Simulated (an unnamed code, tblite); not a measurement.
Species of one formula, C6H16O4V (doublet), each relaxed with PBE-D4/def2-SVP in the unnamed code.

The xTB rows come from tblite. B3LYP takes the VWN-RPA correlation. Correlated methods freeze 15 core orbitals; core or outer-core shells of V are correlated, in sets that lack core-valence functions. Single mean-field runs in def2-TZVP are fitted with def2-universal-jkfit.

Other spin states weren't relaxed.

A:

Cartesian coordinates in Å:
```
C 0.119 2.100 -0.816
C -1.373 2.423 -0.731
C 0.514 1.492 -2.165
C -1.662 -2.424 -0.533
C -0.690 -0.297 3.084
C 2.901 -1.553 0.162
O 0.483 1.233 0.261
O -1.286 -1.082 -0.319
O 0.137 -0.945 2.144
O 1.610 -1.374 -0.372
V 0.248 -0.528 0.413
H 0.704 3.038 -0.662
H -1.969 1.495 -0.858
H -1.672 3.145 -1.518
H -1.619 2.863 0.256
H 1.590 1.226 -2.177
H -0.075 0.571 -2.361
H 0.320 2.206 -2.991
H -0.856 -3.001 -1.044
H -2.572 -2.456 -1.172
H -1.898 -2.938 0.428
H -0.570 0.811 3.043
H -0.425 -0.639 4.109
H -1.766 -0.535 2.910
H 3.564 -0.695 -0.098
H 3.356 -2.475 -0.265
H 2.885 -1.658 1.272
```

B:

```xyz
27

C     1.221   -1.794    1.482
C     2.600   -1.321    1.029
C    -2.618   -0.246   -0.950
C    -3.239   -0.815    0.321
C     1.259    0.671   -2.827
C     0.344    2.603    1.379
O     0.161   -0.983    1.008
O    -1.588    0.689   -0.661
O     0.885   -0.194   -1.780
O     0.896    1.741    0.409
V     0.101    0.284   -0.248
H     1.167   -1.809    2.596
H     1.044   -2.841    1.141
H     3.394   -1.976    1.443
H     2.676   -1.336   -0.078
H     2.791   -0.283    1.371
H    -3.386    0.280   -1.562
H    -2.214   -1.070   -1.588
H    -4.047   -1.534    0.076
H    -2.469   -1.338    0.923
H    -3.671   -0.002    0.939
H     1.683    1.628   -2.442
H     0.387    0.915   -3.478
H     2.032    0.179   -3.459
H    -0.749    2.761    1.221
H     0.849    3.593    1.327
H     0.491    2.197    2.407
```

Problem. Estimate which lies lowest at each level, and how far above it the others are (kcal/mol).

Solution. 
| level | A | B |
| --- | --- | --- |
| GFN1-xTB | 0.0 | 0.5 |
| GFN2-xTB | 0.0 | 1.3 |
| HF/def2-TZVP | 0.0 | 0.1 |
| PBE-D4/def2-SVP | 0.0 | 0.3 |
| PBE-D4/def2-TZVP | 0.0 | 0.6 |
| r2SCAN-D4/def2-TZVP | 0.0 | 1.0 |
| B3LYP-D4/def2-TZVP | 0.0 | 0.7 |
| PBE0-D4/def2-SVP | 0.0 | 0.3 |
| PBE0-D4/def2-TZVP | 0.0 | 0.7 |
| RPA@PBE/def2-TZVP | 0.0 | 1.5 |
| MP2/def2-TZVP | 0.0 | 1.7 |
Point groups (tolerance 0.1 Å): A not assigned, B not assigned.

Timing: 20 timed runs behind this (inputs of 27 atoms; wall time), on 1 to 2 threads of AMD EPYC 7R13, plus one NVIDIA H100 GPU for 16 of the runs. Of these: PBE-D4/def2-SVP single point in the unnamed code (2 runs), 2.5 to 4.5 s each on one NVIDIA H100 GPU, with 2 threads; MP2/def2-TZVP single point in the unnamed code (2 runs), 4.3 to 4.9 s each on one NVIDIA H100 GPU, with 2 threads; r2SCAN-D4/def2-TZVP single point in the unnamed code (2 runs), 4.8 s each on one NVIDIA H100 GPU, with 2 threads. Each time covers all that its run computed. The hosts and some GPUs were shared, and the unnamed code was a development build.
